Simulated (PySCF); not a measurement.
B(H)(Me)2(PH3) (C2H10BP), SMILES CBC.P (of its parts, which are bonded in the computed structure), neutral, multiplicity 1. Coordinates come from a B3LYP-D3(BJ)/def2-SVP optimisation. The structure was generated by enumeration; whether it is a known compound was not checked.

The numbers are results of B3LYP-D3(BJ)/def2-SVP (PySCF), not measurements.

Harmonic wavenumbers (cm⁻¹): 152, 167, 171, 204, 236, 283, 378, 501, 513, 751, 762, 797, 875, 967, 989, 1027, 1077, 1105, 1122, 1149, 1314, 1320, 1446, 1451, 1459, 1462, 2392, 2430, 2458, 2467, 2998, 3000, 3067, 3070, 3075, 3076. Rotational constants (GHz): 6.497, 3.750, 2.656; symmetry number 1.

Problem. Work out the zero-point energy and the ideal-gas rigid-rotor harmonic-oscillator thermochemistry at 298.15 K and 1 atm.

Solution. ZPE = ½ Σ hcν = ½ × 49714 cm⁻¹ = 71.07 kcal/mol. H − E(el) = 76.39 kcal/mol. Entropy in cal/(mol K): translation 38.90, rotation 26.01, vibration 16.81, total 81.71. G − E(el) = 52.03 kcal/mol. Cp = 28.43 cal/(mol K).
